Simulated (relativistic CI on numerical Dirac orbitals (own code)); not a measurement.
Line list: Electric-dipole lines, No⁵⁵⁺

These numbers are calculated, not measured: Dirac-Coulomb-Breit CI, KLI orbitals optimised for each configuration, QED by a radiative potential, unscaled Slater integrals (own radial code, finite nucleus).

CI space (outside the closed core [Ar] 3d10): 4s2.4p6.4d10.4f, 4s2.4p6.4d9.4f2, 4s2.4p5.4d10.4f2, 4s2.4p6.4d10.5s, 4s2.4p4.4d10.4f3, 4s2.4p6.4d10.5p, 4s.4p6.4d10.4f2, 4s2.4p6.4d9.4f.5s, 4s2.4p6.4d8.4f2.5s, 4s2.4p6.4d10.5d, 4s2.4p6.4d9.5s2, 4s2.4p6.4d9.4f.5p, 4s2.4p6.4d10.5f, 4p6.4d10.4f3, 4s2.4p6.4d9.5s.5p, 4s2.4p6.4d10.5g. Levels of other configurations are missing.

```tsv
λ vac (nm)	Lower	Upper	A (s⁻¹)	log gf	S velocity/length
2.5141	4s2.4p6.4d10.4f 2F°_5/2 [1]	4s2.4p6.4d9.4f2 2F_5/2 [98]	1.33e+13	0.88	0.73
2.5298	4s2.4p6.4d10.4f 2F°_7/2 [2]	4s2.4p6.4d9.4f2 2D_5/2 [108]	1.22e+13	0.85	0.71
2.5336	4s2.4p6.4d10.4f 2F°_5/2 [1]	4s2.4p6.4d9.4f2 2D_3/2 [96]	1.14e+13	0.64	0.71
2.5382	4s2.4p6.4d10.4f 2F°_7/2 [2]	4s2.4p6.4d9.4f2 2F_7/2 [107]	1.28e+13	1.00	0.73
2.5857	4s2.4p6.4d10.4f 2F°_7/2 [2]	4s2.4p6.4d9.4f2 2G_9/2 [106]	8.46e+12	0.93	0.73
2.6496	4s2.4p6.4d10.4f 2F°_5/2 [1]	4s2.4p6.4d9.4f2 2G_7/2 [82]	5.93e+12	0.70	0.72
2.6772	4s2.4p6.4d10.4f 2F°_5/2 [1]	4s2.4p6.4d9.4f2 4G_7/2 [77]	4.65e+11	-0.40	0.71
2.8056	4s2.4p6.4d10.4f 2F°_5/2 [1]	4s2.4p6.4d9.4f2 4H_7/2 [68]	5.19e+11	-0.31	0.69
3.0136	4s2.4p6.4d9.4f2 4F_5/2 [3]	4s2.4p5.4d10.4f2 4G°_7/2 [113]	5.09e+11	-0.26	0.86
3.0378	4s2.4p6.4d9.4f2 4I_15/2 [52]	4s2.4p5.4d10.4f2 2I°_13/2 [147]	1.75e+12	0.53	0.87
3.0382	4s2.4p6.4d9.4f2 4H_9/2 [7]	4s2.4p5.4d10.4f2 4H°_9/2 [116]	8.21e+11	0.06	0.91
3.0382	4s2.4p6.4d9.4f2 2K_15/2 [36]	4s2.4p5.4d10.4f2 2I°_13/2 [140]	1.75e+12	0.53	0.87
3.0384	4s2.4p6.4d9.4f2 2L_17/2 [23]	4s2.4p5.4d10.4f2 2K°_15/2 [128]	2.49e+12	0.74	0.88
3.0390	4s2.4p6.4d9.4f2 2D_5/2 [8]	4s2.4p5.4d10.4f2 4F°_5/2 [117]	8.47e+11	-0.15	0.86
3.0426	4s2.4p6.4d9.4f2 4I_13/2 [25]	4s2.4p5.4d10.4f2 4H°_11/2 [129]	1.88e+12	0.50	0.88
3.0432	4s2.4p6.4d9.4f2 2K_13/2 [6]	4s2.4p5.4d10.4f2 2I°_11/2 [114]	2.57e+12	0.63	0.88
3.0436	4s2.4p6.4d9.4f2 4G_7/2 [5]	4s2.4p5.4d10.4f2 4G°_7/2 [113]	1.06e+12	0.07	0.90
3.0440	4s2.4p6.4d9.4f2 4K_17/2 [45]	4s2.4p5.4d10.4f2 4I°_15/2 [144]	2.47e+12	0.74	0.88
3.0456	4s2.4p6.4d9.4f2 4K_15/2 [16]	4s2.4p5.4d10.4f2 4I°_13/2 [123]	2.51e+12	0.69	0.88
3.0520	4s2.4p6.4d9.4f2 2I_13/2 [38]	4s2.4p5.4d10.4f2 2I°_13/2 [140]	1.06e+12	0.32	0.93
3.0538	4s2.4p6.4d9.4f2 4I_11/2 [9]	4s2.4p5.4d10.4f2 4H°_9/2 [116]	1.87e+12	0.42	0.88
3.0544	4s2.4p6.4d9.4f2 4H_13/2 [21]	4s2.4p5.4d10.4f2 4G°_11/2 [125]	2.29e+12	0.58	0.88
3.0552	4s2.4p6.4d9.4f2 4F_9/2 [15]	4s2.4p5.4d10.4f2 4G°_7/2 [122]	1.13e+12	0.10	0.88
3.0555	4s2.4p6.4d9.4f2 4F_9/2 [15]	4s2.4p5.4d10.4f2 4G°_9/2 [121]	7.77e+11	0.04	0.91
3.0560	4s2.4p6.4d9.4f2 4F_5/2 [3]	4s2.4p5.4d10.4f2 4G°_5/2 [112]	1.07e+12	-0.05	0.89
3.0571	4s2.4p6.4d9.4f2 4H_13/2 [47]	4s2.4p5.4d10.4f2 4G°_11/2 [145]	2.23e+12	0.57	0.88
3.0574	4s2.4p6.4d9.4f2 4F_3/2 [4]	4s2.4p5.4d10.4f2 4G°_5/2 [112]	1.22e+12	0.01	0.88
3.0583	4s2.4p6.4d9.4f2 2H_11/2 [26]	4s2.4p5.4d10.4f2 2H°_9/2 [127]	1.22e+12	0.23	0.88
3.0584	4s2.4p6.4d9.4f2 4F_7/2 [40]	4s2.4p5.4d10.4f2 4D°_5/2 [141]	2.35e+12	0.30	0.89
3.0620	4s2.4p6.4d9.4f2 2D_5/2 [8]	4s2.4p5.4d10.4f2 4D°_3/2 [115]	1.32e+12	-0.13	0.90
3.0627	4s2.4p6.4d9.4f2 4F_9/2 [37]	4s2.4p5.4d10.4f2 4D°_7/2 [136]	1.87e+12	0.32	0.90
3.0645	4s2.4p6.4d9.4f2 2H_9/2 [13]	4s2.4p5.4d10.4f2 2G°_7/2 [119]	2.31e+12	0.42	0.89
3.0707	4s2.4p6.4d9.4f2 4H_11/2 [32]	4s2.4p5.4d10.4f2 4G°_9/2 [130]	1.46e+12	0.31	0.89
3.0737	4s2.4p6.4d9.4f2 4G_7/2 [11]	4s2.4p5.4d10.4f2 4F°_5/2 [117]	1.60e+12	0.13	0.90
3.0765	4s2.4p6.4d9.4f2 4I_11/2 [9]	4s2.4p5.4d10.4f2 2I°_11/2 [114]	5.88e+11	0.00	0.91
3.0766	4s2.4p6.4d9.4f2 4H_11/2 [19]	4s2.4p5.4d10.4f2 4G°_9/2 [121]	1.54e+12	0.34	0.88
3.0773	4s2.4p6.4d9.4f2 4H_9/2 [7]	4s2.4p5.4d10.4f2 4G°_7/2 [113]	1.38e+12	0.19	0.88
3.0869	4s2.4p6.4d9.4f2 4G_7/2 [5]	4s2.4p5.4d10.4f2 4G°_5/2 [112]	7.22e+11	-0.21	0.88
3.0906	4s2.4p6.4d9.4f2 2H_11/2 [39]	4s2.4p5.4d10.4f2 2H°_11/2 [134]	1.11e+12	0.28	0.92
3.1017	4s2.4p6.4d10.4f 2F°_5/2 [1]	4s2.4p6.4d9.4f2 2G_7/2 [50]	1.56e+12	0.25	0.69
3.1049	4s2.4p6.4d10.4f 2F°_5/2 [1]	4s2.4p6.4d9.4f2 2D_3/2 [49]	1.10e+12	-0.20	0.66
3.1208	4s2.4p6.4d10.4f 2F°_7/2 [2]	4s2.4p6.4d9.4f2 4P_5/2 [63]	9.29e+11	-0.09	0.67
3.1491	4s2.4p6.4d10.4f 2F°_7/2 [2]	4s2.4p6.4d9.4f2 4F_7/2 [62]	1.07e+12	0.11	0.68
3.1726	4s2.4p6.4d10.4f 2F°_5/2 [1]	4s2.4p6.4d9.4f2 4G_5/2 [44]	8.54e+11	-0.11	0.68
3.1743	4s2.4p6.4d10.4f 2F°_7/2 [2]	4s2.4p6.4d9.4f2 2H_9/2 [61]	6.99e+11	0.02	0.68
```

Terms are leading LS components. Brackets give the number of a level in order of energy, since labels repeat. The list gives strong lines, with weight on those to low levels, among the lowest 200 of 1911 levels, so that lines to higher ones, which can be the strongest, are missing. Levels whose partners in the same complex of configurations lie outside the list can be far off, and so can their lines. Rates are taken at the computed energies, electric ones in the length gauge. A velocity-to-length ratio far from 1 marks an uncertain rate.

At this charge energies of transitions that change n are usually good to better than 1 %, and those within a shell (Δn = 0) to a few per cent.

LS names give the leading component of a level, which can be under half, so a name can repeat, a term be missing and a line seem to break the LS rules.

Time and hardware: the calculation behind this took 1.1 s of wall time on one thread (processor not recorded).
